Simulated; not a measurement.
Values are calculated unless marked as measured or tabulated.
Species: Cm LXXXII. Configuration: [Ne] 3s2 3p3. Level of theory: scalar-relativistic Kohn-Sham, SCAN, spin-polarised, spherical densities, finite nucleus; open shells are filled with parallel spins first (spin-orbit coupling, left out, can overturn this in heavy ions); meta-GGA in the generalised Kohn-Sham scheme; Fermi nuclear charge, rms radius 5.8153 fm (a radial shooting solver on a logarithmic mesh with Libxc functionals).

Normalised radial functions P(r) = r R(r), r in bohr:

```
   r/bohr * 2s down, o 3s up (the largest magnitude, 4.48, reaches the edge; | marks zero, & curves that meet)
 0.001362                             |    o    *
 0.001511                             |    o    *
  0.00169                             |     o    *
 0.001875                             |     o    *
 0.002097                             |     o     *
 0.002327                             |     o      *
 0.002582                             |      o     *
 0.002888                             |      o      *
 0.003205                             |      o      *
 0.003556                             |      o      *
 0.003977                             |      o       *
 0.004413                             |       o      *
 0.004897                             |       o      *
 0.005477                             |      o       *
 0.006078                             |      o       *
 0.006744                             |      o      *
 0.007543                             |     o      *
  0.00837                             |     o     *
 0.009287                             |    o     *
  0.01039                             |   o    *
  0.01153                             |  o   *
  0.01279                             | o  *
  0.01431                             o *
  0.01587                            &|
  0.01775                         *o  |
   0.0197                     *  o    |
  0.02186                  *   o      |
  0.02445              *      o       |
  0.02713           *       o         |
   0.0301        *         o          |
  0.03367     *            o          |
  0.03736   *              o          |
  0.04146  *               o          |
  0.04637  *                 o        |
  0.05145   *                   o     |
  0.05709    *                     o  |
  0.06386       *                     |o
  0.07085          *                  |    o
  0.07862             *               |        o
  0.08794                *            |            o
  0.09758                   *         |               o
   0.1083                      *      |                 o
   0.1211                        *    |                  o
   0.1344                          *  |                  o
   0.1503                           * |                o
   0.1668                            *|              o
   0.1851                             *           o
    0.207                             *       o
   0.2297                             *     o
   0.2548                             *   o
    0.285                             * o
   0.3163                             *o
   0.3509                             &
   0.3925                             &
   0.4356                             &
```

2s down: eigenvalue -32036 eV, 1 radial node at r = 0.0155 bohr, <r> = 0.0532 bohr, 90 % of the charge inside 0.0831 bohr. 3s up: eigenvalue -12848.5 eV, 2 radial nodes at r = 0.0145, 0.0628 bohr, <r> = 0.130 bohr, 90 % of the charge inside 0.190 bohr.

Timing: the run behind this needed 0.13 s on one thread (processor not recorded).
